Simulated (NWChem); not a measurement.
Isomers of C$_{2}$H$_{3}$NO$_{2}$Si, each optimised at PBE0/def2-SVP with NWChem, gas phase unless a solvent is named. Flexible species stand in one conformer each, which need not be the lowest. Pople sets run with spherical d functions. Relative energies count from the lowest isomer at each level and are electronic, without zero-point energy, on those geometries. Shieldings are non-relativistic GIAO values without spin-orbit effects.

A: O=C1C=N[SiH2]O1
B: O=C[Si@H]1N=CO1
C: C1(N=C[SiH2]O1)=O
D: O=C=N[SiH2]C=O

```tsv
quantity	A	B	C	D
relative energy, PBE0/def2-SVP (kcal/mol)	0.0	40.2	12.1	15.5
highest harmonic frequency (cm⁻¹), PBE0/def2-SVP	3138	3155	3161	2856
SMD solvation free energy in water, PBE0/def2-SVP (kcal/mol)	-5.1	-5.7	-7.1	1.8
SMD solvation free energy in toluene, PBE0/def2-SVP (kcal/mol)	-4.4	-3.8	-4.6	-2.4
29Si shift against tetramethylsilane, B3LYP/6-31G* (ppm)	21.6	28.2	-0.4	-58.1
```
